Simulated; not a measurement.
Og, configuration [Rn] 5f14 6d10 7s2 7p6 (a chosen configuration; the ground configuration is not known). Calculated with a radial shooting solver on a logarithmic mesh with Libxc functionals: non-relativistic Kohn-Sham, exchange-only B88, spin-polarised, spherical densities, point nucleus; relativity is left out, which matters for an element this heavy.

Normalised radial functions P(r) = r R(r), r in bohr:

```
   r/bohr * 7s, o 7p (the largest magnitude, 0.778, reaches the edge; | marks zero, & curves that meet)
0.0008021                             o*
 0.001105                             o*
 0.001509                             o*
 0.002078                             o*
 0.002862                             o *
  0.00391                             o *
 0.005385                             |o*
 0.007356                             |o*
  0.01013                             |o*
  0.01384                             |*o
  0.01906                            *|  o
  0.02625                          *  |  o
  0.03586                         *   | o
  0.04938                           * o
  0.06746                          o  | *
   0.0929                         o   |    *
   0.1279                            o| *
   0.1748                        *    |    o
   0.2407                       *     |   o
   0.3288                         o   |    *
   0.4528                     o       |        *
   0.6236                        *    |  o
    0.852               *             |           o
    1.173                            *|    o
    1.603                o            |                   *
    2.207     o                       |                          *
    3.016        o                    |                  *
    4.153                 o           |       *
    5.719                        o    | *
    7.813                            o*
```

7s: eigenvalue -13.894 eV, 6 radial nodes at r = 0.0161, 0.0588, 0.141, 0.290, 0.572, 1.19 bohr, <r> = 2.37 bohr, 90 % of the charge inside 3.39 bohr. 7p: eigenvalue -6.381 eV, 5 radial nodes at r = 0.0499, 0.134, 0.289, 0.587, 1.28 bohr, <r> = 2.83 bohr, 90 % of the charge inside 4.17 bohr.

Timing: the run behind this took 0.71 s of wall time on one thread (processor not recorded).
